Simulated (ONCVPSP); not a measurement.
**plutonium: one change to an ONCV potential, before and after**

plutonium (Pu), optimised norm-conserving Vanderbilt (ONCV), made with ONCVPSP 4.0.1 (LDA (Perdew-Wang 92), scalar-relativistic). Core [Xe] 4f14 5d10, reference 5f6 6s2 6p6 7s2. Waves: 6s+7s: rc 2.35 bohr, ncon 4, nbas 8, qcut 5.2 1/bohr, 2 projectors; 6p: rc 2.55 bohr, ncon 3, nbas 6, qcut 4.6 1/bohr, 2 projectors, debl 2.3 Ha; d scattering state at 0.13 Ha: rc 2.45 bohr, ncon 3, nbas 7, qcut 3.7 1/bohr, 2 projectors, debl 1.2 Ha; 5f: rc 1.60 bohr, ncon 4, nbas 8, qcut 12.3 1/bohr, 2 projectors, debl 1.9 Ha. Local part: polynomial inside 1.15 bohr (lpopt 5, dvloc0 1 Ha). Core correction: Teter function, fcfact 3.5, rcfact 1.65.

In the d channel the program set the typed energies aside and used 0.050, 1.250 Ha.

All-electron outer shells of the reference configuration (LDA (PZ), scalar-relativistic, ld1.x):

```csv
shell,level (eV),outermost node (bohr),outermost maximum (bohr)
6s,-49.25,0.75,1.29
6p,-22.54,0.85,1.56
7s,-4.04,1.69,3.43
5f,-2.13,0.42,0.99
```

Change: local potential polynomial inside 1.15 bohr (lpopt 5, dvloc0 -2 Ha).

Cutoffs: the cutoffs (Ha) at which the residual kinetic energy of the hardest occupied pseudo-wave falls to 1 and 0.1 mHa per electron; they do not see the model core or the augmentation charge, which bear on the density cutoff. Errors are all-electron minus pseudo energies relative to the spin-unpolarised reference configuration.

Question: What does the change do?

Answer: The potential gets neither clearly harder nor softer (50 Ha and 57 Ha → 50 Ha and 57 Ha); both files keep a bound ghost (p, s); the lowest positive-energy flag moves from d at 76.6 eV to d at 44.4 eV; of the 3 tests that both files solve, the error grows in 0 and shrinks in 1 by more than 15 % and 0.3 meV (median size 14.2 → 14.2 meV); the range in which the p phases agree widens (upper end -0.3 → 4.7).

| quantity | base | changed |
| --- | --- | --- |
| cutoff, loose | 50 Ha | 50 Ha |
| cutoff, tight | 57 Ha | 57 Ha |
| bound ghosts | s, p | s, p |
| GHOST(+) flags under 300 eV | d at 76.6 eV | d at 44.4 eV |
| tests with a reliable result | 3 of 4 | 3 of 4 |
| error for 5f6 6s2 6p6 7s1, meV [ΔE 6.57 eV] | -4.7 | -4.7 |
| error for 5f6 6s2 6p6 7s0, meV [ΔE 18.55 eV] | -14 | -14 |
| error for 5f5 6s2 6p6 6d1 7s2, meV [ΔE 1.80 eV] | +43 | +35 |
| s: phases at 2.38 bohr within 0.05 rad from the reference energy up to (Ha; the scan ends near 5) | 4.3 | 4.1 |
| p: phases at 2.59 bohr within 0.05 rad from the reference energy up to (Ha; the scan ends near 5) | -0.3 | 4.7 |
| d: phases at 2.48 bohr within 0.05 rad from the reference energy up to (Ha; the scan ends near 5) | 2.4 | n/a |
| f: phases at 1.62 bohr within 0.05 rad from the reference energy up to (Ha; the scan ends near 5) | to the end of the scan | to the end of the scan |
| rms error of d²Exc/dni dnj with the model core, mHa | 1.69 | 1.70 |

 A true bound ghost makes a file unfit for plane-wave use even where its test errors are small: the radial tests pick states by their node count and pass the ghost by.

The phases are scanned on a grid, which can step over a narrow ghost, so a range of agreement may be shorter than given.

Run times: of two timed runs behind this, the shorter needed 9.5 s of wall time and the longer 11 s, on one thread (processor not recorded).
